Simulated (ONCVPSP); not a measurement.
## LDA (Perdew-Zunger) ONCV dataset for Nb (Z = 41), scalar-relativistic all-electron reference.

The input file (ONCVPSP 4.0.1):

```
# ATOM AND REFERENCE CONFIGURATION
# atsym  z   nc   nv     iexc    psfile
  Nb 41.00    6    4        3      upf
#
#   n    l    f
    1    0    2.00
    2    0    2.00
    2    1    6.00
    3    0    2.00
    3    1    6.00
    3    2   10.00
    4    0    2.00
    4    1    6.00
    4    2    4.00
    5    0    1.00
#
# PSEUDOPOTENTIAL AND OPTIMIZATION
# lmax
    2
#
#   l,   rc,      ep,       ncon, nbas, qcut
    0    2.00    0.00    4    7    7.50
    1    1.20    0.00    3    8    7.00
    2    2.35    0.00    4    9    5.20
#
# LOCAL POTENTIAL
# lloc, lpopt,  rc(5),   dvloc0
    4    5    0.80    0.00
#
# VANDERBILT-KLEINMAN-BYLANDER PROJECTORs
# l, nproj, debl
    0    2    1.50
    1    2    1.60
    2    2    1.60
#
# MODEL CORE CHARGE
# icmod, fcfact, rcfact
    2    0.45    0.70
#
# LOG DERIVATIVE ANALYSIS
# epsh1, epsh2, depsh
   -4.00    5.00    0.02
#
# OUTPUT GRID
# rlmax, drl
    6.00    0.01
#
# TEST CONFIGURATIONS
# ncnf
    4
# nvcnf
#   n    l    f
    4
    4    0    2.00
    4    1    6.00
    4    2    4.00
    5    0    0.00
#
    4
    4    0    2.00
    4    1    6.00
    4    2    3.00
    5    0    0.00
#
    4
    4    0    2.00
    4    1    6.00
    4    2    2.00
    5    0    0.00
#
    4
    4    0    2.00
    4    1    6.00
    4    2    3.00
    5    0    1.00
#
```

Command:

```bash
oncvpsp.x < Nb.dat > Nb.out
```

The program printed (shortened: citation, most of the input echo, consistency checks and plot data are left out):

```
ONCVPSP  (Optimized Norm-Conservinng Vanderbilt PSeudopotential)
scalar-relativistic version 4.0.1

#   n    l    f        energy (Ha)
    1    0    2.00    -6.9022091E+02
    2    0    2.00    -9.6568759E+01
    2    1    6.00    -8.6295153E+01
    3    0    2.00    -1.6090896E+01
    3    1    6.00    -1.2732988E+01
    3    2   10.00    -7.2249677E+00
    4    0    2.00    -2.1484079E+00
    4    1    6.00    -1.2718735E+00
    4    2    4.00    -1.1799186E-01
    5    0    1.00    -1.5442191E-01

Reference configufation results
  iterations    25
  all-electron total energy (Ha)   -3.81554480D+03

Begin loop to  construct optimized pseudo wave functions
and semi-local pseudopoentials for all angular momenta

Calculating optimized projector #   1

 for l=   0

    Fraction of norm inside rc  0.966152
    Optimizing pswf for qcut=   7.51 a_B^-1,  ecut=  28.18 Ha
    Residual kinetic energy error=  6.79D-08 Ha

    Energy error per electron        Cutoff
         Ha          eV             Ha
         0.01000     0.27211       11.30
         0.00100     0.02721       15.91
         0.00010     0.00272       19.46
         0.00001     0.00027       22.38

Calculating optimized projector #   2

 for l=   0

    Fraction of norm inside rc  0.069990
    Optimizing pswf for qcut=   7.51 a_B^-1,  ecut=  28.18 Ha
    Residual kinetic energy error=  3.74D-08 Ha

    Energy error per electron        Cutoff
         Ha          eV             Ha
         0.01000     0.27211        6.82
         0.00100     0.02721       14.15
         0.00010     0.00272       18.62
         0.00001     0.00027       22.06

   Wellstate for l =  1  n =  5
     eigenvalue =   0.3281
     asymptotic potential =   0.8281
     half-point radius =  3.6535

Calculating optimized projector #   1

 for l=   1

    Fraction of norm inside rc  0.453694
    Optimizing pswf for qcut=   7.01 a_B^-1,  ecut=  24.58 Ha
    Residual kinetic energy error=  9.91D-04 Ha

    Energy error per electron        Cutoff
         Ha          eV             Ha
         0.01000     0.27211       15.99
         0.00100     0.02721       24.55
         0.00010     0.00272      138.14
         0.00001     0.00027      222.55

Calculating optimized projector #   2

 for l=   1

    Fraction of norm inside rc  0.075873
    Optimizing pswf for qcut=   7.01 a_B^-1,  ecut=  24.58 Ha
    Residual kinetic energy error=  3.50D-04 Ha

    Energy error per electron        Cutoff
         Ha          eV             Ha
         0.01000     0.27211        7.72
         0.00100     0.02721       21.24
         0.00010     0.00272       43.89
         0.00001     0.00027      204.79

   Wellstate for l =  2  n =  6
     eigenvalue =   1.4820
     asymptotic potential =   1.9820
     half-point radius =  4.6904

Calculating optimized projector #   1

 for l=   2

    Fraction of norm inside rc  0.644629
    Optimizing pswf for qcut=   5.20 a_B^-1,  ecut=  13.51 Ha
    Residual kinetic energy error=  9.73D-05 Ha

    Energy error per electron        Cutoff
         Ha          eV             Ha
         0.01000     0.27211        9.02
         0.00100     0.02721       11.32
         0.00010     0.00272       14.31
         0.00001     0.00027       50.14

Calculating optimized projector #   2

 for l=   2

    Fraction of norm inside rc  0.163195
    Optimizing pswf for qcut=   5.20 a_B^-1,  ecut=  13.51 Ha
    Residual kinetic energy error=  6.95D-04 Ha

    Energy error per electron        Cutoff
         Ha          eV             Ha
         0.01000     0.27211       10.46
         0.00100     0.02721       13.28
         0.00010     0.00272       28.33
         0.00001     0.00027       65.45

Construct Vanderbilt / Kleinmman-Bylander projectors

B matrix Hermiticity error, ll=   0
   1   2    1.5666E-04

  Orthonormal projector coefficients  1.6848E+01  1.3859E+00

B matrix Hermiticity error, ll=   1
   1   2    1.7284E-04

  Orthonormal projector coefficients  1.3784E+01  1.7129E+00

B matrix Hermiticity error, ll=   2
   1   2   -9.4823E-05

  Orthonormal projector coefficients  7.5248E+00 -1.3924E+00

Model core correction analysis
  based on d2Exc/dn_idn_j

d2excae - all-electron derivatives

   -3.083069D-02   -2.766913D-02   -1.345453D-02   -2.091986D-03
   -2.766919D-02   -2.627506D-02   -1.508087D-02   -2.896796D-03
   -1.345479D-02   -1.508111D-02   -1.676342D-02   -1.228853D-02
   -2.091978D-03   -2.896627D-03   -1.228392D-02   -2.490801D-02

d2excps - pseudofunction derivatives with no core correction

   -4.215547D-02   -3.333689D-02   -1.391273D-02   -3.077653D-03
   -3.333771D-02   -3.104225D-02   -1.626340D-02   -3.309368D-03
   -1.391302D-02   -1.626367D-02   -1.777930D-02   -1.233065D-02
   -3.077933D-03   -3.309227D-03   -1.232604D-02   -2.498745D-02

rms 2nd derivative error    3.723029E-03

amplitude prefactor, scale prefactor
   16.7331    1.1016

d2excps - pseudofunction derivatives with core correction

   -2.888666D-02   -2.695561D-02   -1.282174D-02   -2.022704D-03
   -2.695543D-02   -2.730502D-02   -1.553895D-02   -2.827173D-03
   -1.282181D-02   -1.553914D-02   -1.762182D-02   -1.225308D-02
   -2.022678D-03   -2.826997D-03   -1.224847D-02   -2.490214D-02

rms 2nd derivative error    6.999112E-04

Pseudoatom total energy  -56.968476

Diagnostic tests using Vanderbilt-Kleinman-Bylander pseudopotentials
  1 or more projectors used as specified by nproj input data

   l    rcore       rmatch      e in        delta e   norm test  slope test

   0   2.0087756   2.0697664  -2.1484079   0.0000049   1.0002197   1.0002099
   0   2.0087756   2.0697664  -0.1544219   0.0000016   1.0000214   1.0000161

   1   1.2008952   1.2373569  -1.2718735   0.0001149   1.0001076   1.0005503
   1   1.2008952   1.2373569   0.3281265   0.0003644   1.0003209   1.0003209

   2   2.3608963   2.4325782  -0.1179919  -0.0000007   1.0000368   1.0000369
   2   2.3608963   2.4325782   1.4820081   0.0000179   1.0001174   1.0001174

 Testing for bound ghosts
   n   l    E NL Schr. Eq   E Basis Diag.   E Cutoff

       0                       -2.849136     47.27  WARNING - GHOST(-)
   1   0       -2.148403       -2.148392     47.27
   2   0       -0.154420       -0.120730     47.27

   2   1       -1.271759       -1.268009    209.00

   3   2       -0.117993       -0.116044     79.49

 Testing for highly-localized positive-energy ghosts
       l    <radius>/rc     E Basis Diag.   E Cutoff

       1        0.812625        8.743029    209.00  WARNING - GHOST(+)

       2        0.733119       10.579110     79.49  WARNING - GHOST(+)

Test configuration 0

   n   l     f        eae           eps        diff
   1   0  2.0000 -690.22090996
   2   0  2.0000  -96.56875914
   2   1  6.0000  -86.29515260
   3   0  2.0000  -16.09089600
   3   1  6.0000  -12.73298778
   3   2 10.0000   -7.22496772
   4   0  2.0000   -2.14840786   -2.14840298    4.88D-06
   4   1  6.0000   -1.27187350   -1.27175857    1.15D-04
   4   2  4.0000   -0.11799186   -0.11799259   -7.34D-07
   5   0  1.0000   -0.15442191   -0.15442030    1.61D-06

    Total energies and differences
      AE_ref= -3.81554480D+03  AE_tst= -3.81554480D+03  dif=  0.00D+00
      PS_ref= -5.69684764D+01  PS_tst= -5.69684764D+01  dif=  0.00D+00
      PSP excitation error=  0.00D+00

Test configuration 1

   n   l     f        eae           eps        diff
   1   0  2.0000 -690.46044692
   2   0  2.0000  -96.80458903
   2   1  6.0000  -86.53124995
   3   0  2.0000  -16.32767701
   3   1  6.0000  -12.96975140
   3   2 10.0000   -7.46143654
   4   0  2.0000   -2.38725059   -2.38905921   -1.81D-03
   4   1  6.0000   -1.51173351   -1.51239298   -6.59D-04
   4   2  4.0000   -0.35097577   -0.35109979   -1.24D-04

    Total energies and differences
      AE_ref= -3.81554480D+03  AE_tst= -3.81529063D+03  dif=  2.54D-01
      PS_ref= -5.69684764D+01  PS_tst= -5.67142660D+01  dif=  2.54D-01
      PSP excitation error= -4.36D-05

Test configuration 2

   n   l     f        eae           eps        diff
   1   0  2.0000 -690.87491199
   2   0  2.0000  -97.22350148
   2   1  6.0000  -86.94977398
   3   0  2.0000  -16.74435163
   3   1  6.0000  -13.38640853
   3   2 10.0000   -7.87851759
   4   0  2.0000   -2.79343313   -2.79359570   -1.63D-04
   4   1  6.0000   -1.91151341   -1.91121352    3.00D-04
   4   2  3.0000   -0.71016779   -0.70966074    5.07D-04

    Total energies and differences
      AE_ref= -3.81554480D+03  AE_tst= -3.81476599D+03  dif=  7.79D-01
      PS_ref= -5.69684764D+01  PS_tst= -5.61897028D+01  dif=  7.79D-01
      PSP excitation error=  3.44D-05

Test configuration 3

psatom: WARNING lschvkbb convergence error n,l,iter=   3   2   5
ea(ii),et,emin,emax -1.412492E-01 -1.553741E-01 -1.553741E-01 -1.553741E-01
run_config: WARNING for fully non-local PS atom, stg. 1
 WARNING no output for configuration 4

Test configuration 4

   n   l     f        eae           eps        diff
   1   0  2.0000 -690.57147025
   2   0  2.0000  -96.92374179
   2   1  6.0000  -86.64975782
   3   0  2.0000  -16.44443898
   3   1  6.0000  -13.08653016
   3   2 10.0000   -7.57888097
   4   0  2.0000   -2.49527870   -2.49330100    1.98D-03
   4   1  6.0000   -1.61411798   -1.61296067    1.16D-03
   4   2  3.0000   -0.42657257   -0.42606284    5.10D-04
   5   0  1.0000   -0.39678976   -0.39681969   -2.99D-05

    Total energies and differences
      AE_ref= -3.81554480D+03  AE_tst= -3.81527984D+03  dif=  2.65D-01
      PS_ref= -5.69684764D+01  PS_tst= -5.67037037D+01  dif=  2.65D-01
      PSP excitation error=  1.90D-04
```

Note: ghosts flagged at negative energy: s at -77.5 eV; GHOST(+) flagged for p at 237.9 eV, d at 287.9 eV. A true bound ghost makes a file unfit for plane-wave use.

The run took about 2.8 s on one core of a shared server CPU.
